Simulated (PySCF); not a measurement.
C5H15GeP.
Geometry (PBE0-D3(BJ)/def2-SVP, Å), atoms numbered from 1 in this order:
```xyz
22
C5H15GeP angstrom
C      2.102   -1.297   -0.424
P      1.193    0.113   -1.231
C      1.965    1.544   -0.329
Ge    -0.816   -0.037   -0.066
C     -1.704   -1.694   -0.614
C     -1.921    1.504   -0.557
C     -0.557   -0.051    1.878
H      3.150   -1.290   -0.764
H      1.657   -2.250   -0.747
H      2.092   -1.256    0.676
H      1.977    1.422    0.766
H      3.003    1.670   -0.676
H      1.421    2.468   -0.576
H     -1.816   -1.729   -1.708
H     -2.703   -1.762   -0.158
H     -1.122   -2.573   -0.297
H     -1.454    2.443   -0.225
H     -2.912    1.427   -0.084
H     -2.057    1.550   -1.647
H     -1.534   -0.105    2.383
H      0.040   -0.920    2.194
H     -0.047    0.863    2.217
```

All values: PBE0/pcSseg-1 (PySCF, non-relativistic), on one gas-phase PBE0-D3(BJ)/def2-SVP geometry that isn't relaxed in the solvent. The solvent is an IEF-PCM continuum (cavity from Bondi-type radii × 1.2). Only the electrostatic response of the medium enters. Spin–orbit coupling is left out although an atom past zinc is present.

Gas phase at PBE0/pcSseg-1: HOMO -6.17 eV, LUMO 0.85 eV, dipole 1.35 D.

Question: What does the continuum do to the energy, the frontier levels and the dipole at PBE0/pcSseg-1 in benzene and dichloromethane?

Answer: 
| solvent | ε | E(solvent) − E(gas) (kcal/mol) | polarisation term (kcal/mol) | distortion of the solute (kcal/mol) | HOMO (eV) | LUMO (eV) | dipole (D) |
| --- | --- | --- | --- | --- | --- | --- | --- |
| benzene | 2.271 | -1.43 | -1.52 | 0.09 | -6.18 | 0.94 | 1.62 |
| dichloromethane | 8.93 | -2.83 | -3.23 | 0.40 | -6.24 | 1.00 | 1.96 |

The polarisation term is half the interaction of the solute with the surface charges that it induces; the rest is the cost of distorting the solute's density. The sum is the electrostatic part of solvation alone. From benzene to dichloromethane the lowering changes by a factor 1.98, Onsager's factor (ε − 1)/(2ε + 1) by 1.83 and ε itself by 3.9.

Question: Which radius a makes the point-dipole formula ΔE = −[(ε − 1)/(2ε + 1)]·μ²/a³ give the value in dichloromethane, with the gas-phase dipole?

Answer: μ = 0.532 au and |ΔE| = 0.00452 Eh give a = 1.57 Å; the farthest nucleus lies 3.50 Å from the centroid of the nuclei, so such a sphere wouldn't even hold the nuclei. The formula assumes a rigid point dipole at the centre of a sphere.

Question: Give the dipole vector in the frame of the coordinates (D, pointing from negative to positive charge), gas and dichloromethane.

Answer: Gas (-0.12, -0.05, 1.35), solvent (-0.14, -0.07, 1.95). Its length changes by +45 % and its direction by less than 1°.

Question: Which IAO charges (PBE0/pcSseg-1) respond most in benzene (means over atoms taken as equivalent)?

Answer: 
```csv
atoms,environment,gas (e),solvent (e),change
P2,three-coordinate phosphorus,+0.217,+0.200,-0.017
Ge4,germanium bonded to 3 C and P,+0.790,+0.795,+0.005
C5/C6/C7,sp3 carbon bound to germanium,-0.675,-0.678,-0.003
H8 (×6),methyl hydrogen,+0.145,+0.147,+0.002
C1/C3,sp3 carbon bound to phosphorus,-0.592,-0.593,-0.001
H14 (×9),methyl hydrogen,+0.148,+0.149,+0.001
```

Question: How do the nuclear quadrupole coupling constants eQVzz/h respond in benzene?

Answer: 
| nucleus | Q (barn) | gas (MHz) | solvent (MHz) | η gas | η solvent |
| --- | --- | --- | --- | --- | --- |
| 73Ge at Ge4 | -0.196 | -16.07 | -17.68 | 0.19 | 0.17 |

Cost: 3 timed runs behind this (PBE0/pcSseg-1 NMR shielding; inputs of 22 atoms) took 49 to 56 s of wall time each, on one thread of Arm Neoverse V1. The hosts were shared with other jobs, which can slow a run.
